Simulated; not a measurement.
Someone meant to run B3LYP/6-31G run with an electronic-structure code on BCl₃, charge -1, doublet, at a GFN2-xTB geometry (a state made from the parent by changing its charge; the spin is typed, not shown lowest) (a gas-phase anion, which may not be bound at this level).

Here is a job for the program.
Input:
```yaml
crystal:
  periodic: [false, false, false]
  atoms:
    - {symbol: B, position_ang: [0.00409589, 0.01392452, 0.00870572]}
    - {symbol: Cl, position_ang: [1.75461390, -0.24874663, -0.43087965]}
    - {symbol: Cl, position_ang: [-0.68171649, -0.74958120, 1.51644082]}
    - {symbol: Cl, position_ang: [-1.07410209, 0.99423238, -1.08812167]}
basis:
  gaussian:
    orbital: 6-31G
hamiltonian:
  xc: b3lyp
total_charge: -1
magnetization: {spin_polarized: true, initial_magnetization: 1}
```

What the program printed (banner, timings and long lists left out):

```
Error: YAML parse error: error: line 10 column 5: unknown field `orbital`, expected one of orbitals, fitting, final_grid, nuclear_model, ghost_atoms, point_charges, symmetry_tolerance_ang, pivot_positions_ang, initial_orbitals, maximum_overlap, occupation
  --> <input>:10:5
   |
 8 | basis:
 9 |   gaussian:
10 |     orbital: 6-31G
   |     ^ unknown field `orbital`, expected one of orbitals, fitting, final_grid, nuclear_model, ghost_atoms, point_charges, symmetry_tolerance_ang, pivot_positions_ang, initial_orbitals, maximum_overlap, occupation
11 | hamiltonian:
12 |   xc: b3lyp
   |
```

### Question
Diagnose this run.

### Answer
A key is misspelt. The program stops before any SCF cycle: `Error: YAML parse error: error: line 10 column 5: unknown field 'orbital', expected one of orbitals, fitting, final_grid, nuclear_model, ghost_atoms, point_charges, symmetry_tolerance_ang, pivot_positions_ang, initial_orbitals, maximum_overlap, occupation`. Mend: orbitals.
Input:
```diff
   gaussian:
-    orbital: 6-31G
+    orbitals: 6-31G
 hamiltonian:
```
The mended run converges to -1405.49859 Eh.
